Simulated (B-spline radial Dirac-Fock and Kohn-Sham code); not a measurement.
# Electron momentum distribution of Cm⁶⁵⁺: Compton profiles

System: the Cm⁶⁵⁺ ion, configuration [Ar] 3d10 4s2 4p1.

Calculated with a radial atomic solver, using the impulse approximation on Dirac-Fock densities. pz is in atomic units of momentum; subshell profiles are per electron, for a selection of subshells; open shells are spread over both j values by their weights.

```
 pz   J total  J 1s1/2   J 2s1/2   J 3p1/2   J 4p3/2
  0    0.9165  0.00693    0.0249    0.0310    0.0608
0.5    0.9140  0.00693    0.0249    0.0310    0.0608
0.6    0.9129  0.00693    0.0249    0.0310    0.0608
0.8    0.9101  0.00693    0.0249    0.0310    0.0608
  1    0.9066  0.00693    0.0249    0.0310    0.0608
1.2    0.9023  0.00693    0.0248    0.0310    0.0607
1.4    0.8974  0.00693    0.0248    0.0310    0.0606
1.6    0.8918  0.00693    0.0247    0.0310    0.0605
1.8    0.8856  0.00693    0.0247    0.0310    0.0604
  2    0.8788  0.00693    0.0247    0.0310    0.0601
2.5    0.8596  0.00692    0.0245    0.0309    0.0593
  3    0.8380  0.00692    0.0243    0.0309    0.0578
  4    0.7906  0.00691    0.0239    0.0307    0.0529
  5    0.7426  0.00689    0.0233    0.0303    0.0454
  7    0.6576  0.00685    0.0219    0.0287    0.0271
 10    0.5568  0.00677    0.0192    0.0240   0.00957
 15    0.3942  0.00657    0.0141    0.0133   0.00665
 20    0.2597  0.00631   0.00925   0.00544   0.00356
 30    0.1193  0.00564   0.00314   0.00126  0.000556
 40   0.06063  0.00487   0.00104   0.00116  0.000494
 60   0.02081  0.00337  0.000591  0.000608  0.000176
100  0.005214  0.00143  0.000366  9.52e-05  1.41e-05
```

J(0) = 0.9165. The 4s1/2 subshell gives the largest part, 19 %.

Mean momentum ⟨p⟩ by subshell (a.u.): 1s1/2 121, 2s1/2 43.1, 2p1/2 55.7, 2p3/2 43.6, 3s1/2 21.8, 3p1/2 25.7, 3p3/2 22.3, 3d3/2 26.5, 3d5/2 25.5, 4s1/2 13.6, 4p1/2 15.2, 4p3/2 13.9.
